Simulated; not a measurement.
Ideal-gas functions of Cl$_{2}$H$_{2}$O$_{2}$Si, SMILES `O[Si](O)(Cl)Cl` at 298.15 K and 1 bar, from a frequency run at PBE0-D4/def2-TZVP.

Molar mass 133.01 g/mol, point group C1 (symmetry number 1), electronic degeneracy 1, moments of inertia 173.828, 254.969, 304.662 u Å². Harmonic wavenumbers (cm⁻¹, unscaled): 126, 166, 209, 267, 277, 303, 333, 506, 605, 817, 827, 928, 1013, 3915, 3923.

Use S(trans) = R[1.5 ln M + 2.5 ln T − 1.1517]; rotational temperatures θ = 24.2544 K / I; S(rot) = R[ln(√π/σ · √(T³/θAθBθC)) + 1.5]; for each mode x = 1.438777 ν̃/T, S = R[x/(eˣ − 1) − ln(1 − e⁻ˣ)] and H = RT x/(eˣ − 1); 1 cm⁻¹ = 0.0119627 kJ/mol; R = 8.31446 J/(mol·K).

By hand: the entropy, in J/(mol·K).

Translation 169.8. Rotation: θ = 0.1395, 0.0951, 0.0796 K, giving 116.8. Vibration, mode by mode: 12.58, 10.38, 8.59, 6.76, 6.49, 5.86, 5.21, 2.69, 1.85, 0.81, 0.78, 0.52, 0.37, 0.00, 0.00, in all 62.9. Electronic 0.0. Sum 349.5 J/(mol·K).

By hand: H − E and G − E in kJ/mol, counted from the electronic energy.

Zero-point energy ½ × 14215 × 0.0119627 = 85.0; thermal vibration 10.9; translation, rotation and pV give 4 RT = 9.9. H − E = 105.8 kJ/mol, and G − E = 105.8 − 298.15 × 349.5/1000 = 1.6 kJ/mol.

Vibration gives 18 % of the entropy, 12.6 J/(mol·K) of it from the mode under 150 cm⁻¹: soft modes count most, and the harmonic formula is weakest for them. The sum counts one conformer and one mirror image; others add a mixing term.

Wall-clock times of runs on this molecule (7 atoms): PBE0-D4/def2-TZVP relaxation, 23 s; PBE0-D4/def2-TZVP vibrational analysis, 83 s. They ran on 4 threads of Arm Neoverse V2. The hosts were shared, and the program was a development build.
